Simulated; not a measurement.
Task: These are the eigenvalues of the occupied orbitals of an atom or ion with whole-number occupations (eV). Method: Dirac Kohn-Sham, PBEsol, spin-unpolarised, spherical densities, point nucleus; computed with a radial shooting solver on a logarithmic mesh with Libxc functionals.

| orbital | eigenvalue |
|---|---|
| 1s1/2 | -101218.5 |
| 2s1/2 | -18530.59 |
| 2p1/2 | -17834.27 |
| 2p3/2 | -14925.53 |
| 3s1/2 | -4599.887 |
| 3p1/2 | -4284.697 |
| 3p3/2 | -3624.698 |
| 3d3/2 | -3116.524 |
| 3d5/2 | -2979.015 |
| 4s1/2 | -1142.527 |
| 4p1/2 | -1003.272 |
| 4p3/2 | -836.1938 |
| 4d3/2 | -611.8190 |
| 4d5/2 | -580.7433 |
| 4f5/2 | -287.3180 |
| 4f7/2 | -279.6950 |
| 5s1/2 | -260.4845 |
| 5p1/2 | -209.3283 |
| 5p3/2 | -173.3591 |
| 5d3/2 | -99.5882 |
| 5d5/2 | -94.5567 |
| 6s1/2 | -65.3268 |
| 6p1/2 | -51.2897 |
| 6p3/2 | -45.3170 |

Which element is it, and in what charge state? The configuration may be excited. Open shells, if any, fill j = l - 1/2 first.

Result: Z = 87, francium, charge +4: Fr4+ in [Hg] 6p3. The list shows which subshells hold electrons but not how many an open one holds; the 1s level, -3719.7 hartree, gives Z - s = 86.3 by -(Z - s)^2/2, which with screening and relativity narrows Z to a few neighbours, and the depths of the outer levels then fix element, charge and occupations together.

Run time: the calculation behind this took 0.25 s (wall time) on one thread (processor not recorded).
